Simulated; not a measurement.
Neutral meitnerium inside a hard spherical wall (all orbitals vanish at R), configuration held at [Rn] 5f14 6d7 7s2 and not refilled when levels cross. All-electron calculation, scalar-relativistic Kohn-Sham, PBE, spin-unpolarised, spherical densities, point nucleus. Program: a radial shooting solver on a logarithmic mesh with Libxc functionals. Eigenvalues in eV, with the zero of energy where the potential of the charges vanishes at infinity; a dash marks a level that is unbound or too diffuse for the functional's potential to be trusted. A positive occupied level is held by the wall or, in an anion where self-interaction has pushed it up, behind a barrier. The pressure on the wall is -dE/dV.

R (bohr)  E (hartree)  kinetic (hartree)    e(6p)    e(5f)   e(7s)   e(6d)  e(7p, empty)  e(7d, empty)  pressure (GPa)
free      -43702.2753          57368.238  -50.531  -49.887  -8.193  -5.848             -             -               0
20        -43702.2753          57368.239  -50.531  -49.887  -8.193  -5.848        -1.021             -        < 0.0001
7         -43702.2692          57368.299  -50.259  -49.606  -7.972  -5.607         0.052         6.930           0.420
6         -43702.2494          57368.456  -49.714  -49.038  -7.502  -5.124         1.283        10.472            2.43
5         -43702.1635          57369.022  -48.174  -47.401  -6.045  -3.742         4.339        17.544            15.5
3.5       -43701.1233          57374.235  -39.697  -37.927   4.828   4.765        23.282        50.749             366
3         -43699.5348          57381.356  -32.467  -29.511  17.547  13.247        43.583        80.744            1290
2         -43679.9713          57461.921   14.533   19.958  128.73  76.481        196.14        272.38           32200

Time and hardware: 8 timed runs behind this needed 0.26 to 0.3 s of wall time each (median 0.28 s), on one thread (processor not recorded).
